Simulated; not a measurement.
Candidate structures and what became of them. Ga2H4O2, drawn as [OH][GaH][O][GaH2]. Multiplicity 1 throughout.

Start A:

```xyz
8

O     -1.4287    -0.8636     0.7562
Ga     0.5136    -1.0734     1.1850
O      1.5310     0.3677     0.1674
Ga     0.4816     1.3610    -0.7693
H     -1.6621     0.0550     1.0627
H      0.9550    -2.5470     0.6565
H     -1.1739     1.0101    -0.7104
H      0.7835     1.6902    -2.3480
```
Charge 0, spin multiplicity 1.

The numbers are results of PBE0/def2-TZVP, restricted, not measurements.

```tsv
	start	first stationary point	final structure	point group; torsions O1-Ga2-O3-Ga4, H5-O1-Ga2-O3, Ga2-O3-Ga4-H7 (°)	ΔE (kcal/mol)
A	torsions set: O1-Ga2-O3-Ga4 = 0 deg, H5-O1-Ga2-O3 = -60 deg, Ga2-O3-Ga4-H7 = 0 deg	minimum	same bonds	Cs; 0, 0, 0	0.2
B	torsions set: O1-Ga2-O3-Ga4 = 120 deg, H5-O1-Ga2-O3 = 60 deg, Ga2-O3-Ga4-H7 = -60 deg	minimum	same bonds	C1; 20, 179, 45	0.3
C	torsions set: O1-Ga2-O3-Ga4 = 120 deg, H5-O1-Ga2-O3 = 120 deg, Ga2-O3-Ga4-H7 = 120 deg	minimum	same bonds	C1; 20, 179, -139	0.3
D	torsions set: O1-Ga2-O3-Ga4 = 0 deg, H5-O1-Ga2-O3 = -120 deg, Ga2-O3-Ga4-H7 = -120 deg	minimum	same bonds	C1; 20, 179, -139	0.3
E	force-field geometry of the drawing	minimum	same bonds	Cs; -180, 0, 0	0.0
```

ΔE is the electronic energy of the final structure above the lowest one found. Bonds are judged by distance (1.2 times the sum of covalent radii, 1.32 for bridging hydrogen, 1.5 where pieces are held stiffly; atoms across a flat four-ring of two O, N, S or halogen bridges, and doubly bridged s-block atoms, are not joined). An optimiser finds the nearest stationary point, so a lower structure may exist.
